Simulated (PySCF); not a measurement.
Spectra and structures to be paired. Computed, not measured: TDDFT PBE0/def2-SVPD, vertical, gas phase, core orbitals frozen in the response in PySCF. Geometries: PBE0-D3(BJ)/def2-SVP; one conformer of each isolated species. Triplets are in the Tamm–Dancoff approximation. Ions are computed without counter-ions or solvent.

A. `O=COc1cccnc1`
B. `N[Si](O)(O)P`
C. `[SiH3]C[SiH2]O[SiH3]`
D. `[c+]1(COC)cc1`

Lowest singlet levels (six at most, fewer where fewer were computed) with oscillator strengths:

1. 4.10 eV (f 0.000); 4.24 eV (f 0.020); 5.73 eV (f 0.000); 5.82 eV (f 0.001); 7.03 eV (f 0.000); 7.33 eV (f 0.000)
2. 4.85 eV (f 0.003); 5.05 eV (f 0.001); 5.33 eV (f 0.079); 5.66 eV (f 0.004); 5.74 eV (f 0.207); 6.63 eV (f 0.001); T1 4.05 eV
3. 6.20 eV (f 0.054); 6.48 eV (f 0.007); 6.75 eV (f 0.030); 7.27 eV (f 0.118); 7.37 eV (f 0.030); 7.41 eV (f 0.061); T1 5.64 eV
4. 7.01 eV (f 0.001); 7.14 eV (f 0.008); 7.77 eV (f 0.032); 7.82 eV (f 0.009); 7.88 eV (f 0.036); 7.98 eV (f 0.003)

Task: Which spectrum belongs to which structure?

Result: 1 = D, 2 = A, 3 = B, 4 = C.
- A: S1 at 4.85 eV, HOMO-1→LUMO (65%), HOMO-1→LUMO+1 (31%); Löwdin shares by element: HOMO carbon 66% or more (atoms not listed hold the other 34%); LUMO carbon 43% or more, oxygen 13% or more (atoms not listed hold the other 43%); HOMO -7.58 and LUMO -1.27 eV.
- B: S1 at 6.20 eV, HOMO→LUMO (97%); Löwdin shares by element: HOMO phosphorus 62%, silicon 10%, oxygen 10% or more, hydrogen 6% or more; LUMO silicon 31%, oxygen 21%, phosphorus 11% (atoms not listed hold the other 37%); HOMO -7.34 and LUMO -0.07 eV.
- C: S1 at 7.01 eV, HOMO→LUMO (69%), HOMO-1→LUMO (28%); Löwdin shares by element: HOMO oxygen 30%, silicon 25% or more, hydrogen 13% or more (atoms not listed hold the other 32%); LUMO silicon 41% or more, oxygen 11%, hydrogen 7% or more (atoms not listed hold the other 41%); HOMO -8.55 and LUMO -0.17 eV.
- D: S1 at 4.10 eV, HOMO→LUMO (87%), HOMO→LUMO+1 (12%); Löwdin shares by element: HOMO oxygen 57%, carbon 21% or more, hydrogen 6% or more (atoms not listed hold the other 15%); LUMO carbon 90% or more, hydrogen 6% or more; HOMO -12.20 and LUMO -7.11 eV; point group Cs, 4 of its 6 listed states under f = 0.0005.

Timing: 4 timed runs behind this (TDDFT PBE0/def2-SVPD; inputs of 11 to 15 atoms) took 27 s to 5.2 min of wall time each, on one thread of Arm Neoverse V2 (where recorded). Some hosts were shared, so the times are rough.
